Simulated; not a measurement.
`C[CH](C)[AlH][SH]` + `C=NC` → `C/C=N/C` + `C[CH2][AlH][SH]`  (formal exchange of groups at a C–C bond)

Calculated with an electronic-structure code (gas phase, PBE0-D4/def2-TZVP geometries, no zero-point term in ΔE). CCSD(T)/CBS adds triple-zeta CCSD(T) − MP2 to the extrapolated MP2 energy (def2 sets, frozen cores). Functionals use def2-TZVPP. Each species was taken in one conformer, which may not be the lowest.

```tsv
species	revPBE energy (Eh)
`C[CH](C)[AlH][SH]`	-760.29478
`C=NC`	-133.95394
`C/C=N/C`	-173.27835
`C[CH2][AlH][SH]`	-720.98536
```

(1) Work out ΔE.

Largest T1 diagnostic among the species: 0.011.

Results:

(1) ΔE = (-173.27835) + (-720.98536) − (-760.29478) − (-133.95394) = -0.01499 Eh = -0.41 eV. CCSD(T)/CBS gives -0.33 eV.

Leaving LDA and LC-ωPBE aside and taking each functional with its dispersion term where it has one, the values, not all of them listed here, spread over 0.06 eV, from B97M-V to revPBE-D4. The D4 term adds +0.04 eV with B3LYP and +0.02 eV with PBE0; it sums over pairs of atoms, weighted by their polarisabilities, and B3LYP, whose exchange is more repulsive, gets the larger term.

B3LYP here is the variant with VWN-RPA as its local correlation; programs differ in this.

Wall-clock times of runs on species here (8 to 14 atoms): revPBE-D4/def2-TZVPP single point (4 runs), 1.4 to 5.5 s each; PBE0-D4/def2-TZVP vibrational analysis (4 runs), 58 s to 6.4 min each. They ran on 2 to 4 threads of Arm Neoverse V1 (where recorded). Some hosts were shared, so the times are rough. The program was a development build.
